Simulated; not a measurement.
Species: GaP, charge 0, multiplicity 3. 
Coordinates optimised at B3LYP-D3(BJ)/def2-TZVP:
```
Ga
P 1 2.4802
```
Charge 0, spin multiplicity 3.

Basis-set convergence of Hartree-Fock and CCSD correlation energies (hartree) with the program. Conventions: valence correlation only, UHF/UKS for unpaired electrons, spin-orbit terms neglected. The frozen core is the preceding noble-gas configuration, with the filled d and f shells of earlier blocks. No relativistic terms.


```csv
basis,functions,E(HF),"E(corr, CCSD)"
def2-SVPD,62,-2263.61005,-0.15190
def2-TZVPPD,102,-2263.97132,-0.17755
def2-QZVPPD,171,…,…
```

Complete the blanks.


- def2-QZVPPD, E(HF): -2264.01981
- def2-QZVPPD, E(corr, CCSD): -0.18572
